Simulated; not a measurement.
Isoelectronic series with 58 electrons, each ion in its NIST ground configuration. Method: non-relativistic Kohn-Sham, BLYP, spin-polarised, spherical densities, point nucleus; open shells are filled with parallel spins first (spin-orbit coupling, left out, can overturn this in heavy ions); computed with a radial shooting solver on a logarithmic mesh with Libxc functionals. Total energies (hartree) and mean radii <r> (bohr) (* marks an orbital that is empty in some or all of the ions):

ion            configuration  E (hartree)   4f up  5p down*  5p up*
Ce          [Xe] 4f1 5d1 6s2   -8569.9094   1.029     1.788   1.784
Dy8+   [Kr] 4d10 4f8 5s2 5p2  -11627.9045  0.7010     1.354   1.336
W16+      [Kr] 4d10 4f11 5s1  -15201.8453  0.5182     1.029   1.023
Pb24+         [Kr] 4d10 4f12  -19288.7119  0.4110    0.8304  0.8290
Th32+         [Kr] 4d10 4f12  -23881.0099  0.3412    0.6952  0.6944
Cf40+         [Kr] 4d10 4f12  -28978.6815  0.2932    0.5994  0.5988

4f up drops below 5p up between Ce and Dy8+.

Run times: 6 timed runs behind this took 0.12 to 0.18 s of wall time each (median 0.14 s), on one thread (processor not recorded).
